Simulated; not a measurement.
Trial structure: Bromine monochloride, multiplicity 3.

```xyz
2

Cl     1.0642    -0.0115    -0.0050
Br    -1.0642     0.0115     0.0050
```
Charge 0, spin multiplicity 3.

Calculation: PBE/def2-TZVP, unrestricted.

After 5 energy evaluations the energy has fallen by 21.5 kcal/mol and the intended bonds are there. The end point (C∞v): minimum.

Final geometry:
Distances (Å): Cl1–Br2 2.558.

At this level the state lies 35.0 kcal/mol above the end found at multiplicity 1. At the end point <S²> = 2.00. Bonds are judged by distance (1.2 times the sum of covalent radii, 1.32 for bridging hydrogen, 1.5 where pieces are held stiffly; atoms across a flat four-ring of two O, N, S or halogen bridges, and doubly bridged s-block atoms, are not joined).
